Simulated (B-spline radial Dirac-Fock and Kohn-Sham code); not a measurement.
## Cross section and asymmetry of the 6s subshell of At³⁺

System: astatine as At³⁺, [Xe] 4f14 5d10 6s2 6p2. The computed 6s threshold is 51.31 eV; without correlation, outer thresholds are uncertain by 1 to 2 eV. With an open shell the threshold is an average over the terms of the final ion.

Level of theory: independent-particle photoionisation in a Dirac-Hartree-Slater potential with a Latter tail, all multipoles, thresholds from Dirac-Fock ΔSCF; an atomic code on a B-spline grid. Interchannel coupling and autoionising resonances are not included, so magnitudes near threshold are approximate.

```
kinetic energy (eV)   σ (Mb)      β
                1.5   0.0769  -0.76
                1.9   0.0763  -0.75
                2.3   0.0757  -0.74
                2.9   0.0750  -0.72
                3.7   0.0741  -0.69
                4.6   0.0730  -0.66
                5.7   0.0718  -0.61
                7.2   0.0705  -0.56
                9.0   0.0690  -0.49
               11.2   0.0673  -0.39
               14.0   0.0653  -0.28
               17.5   0.0625  -0.18
               21.9   0.0599  -0.04
               27.4   0.0573   0.13
               34.2   0.0545   0.32
               42.8   0.0513   0.51
               53.5   0.0474   0.71
               66.9   0.0450   1.07
               83.7   0.0391   1.18
              104.7   0.0326   1.24
              130.9   0.0268   1.27
              163.6   0.0219   1.32
              204.6   0.0181   1.40
              255.8   0.0148   1.50
              319.9   0.0119   1.59
              400.0  0.00928   1.65
```

The cross section shows no minimum in this range. It is largest at the lowest energy, 0.0769 Mb. β ranges from -0.76 (at 1.5 eV) to 1.65.
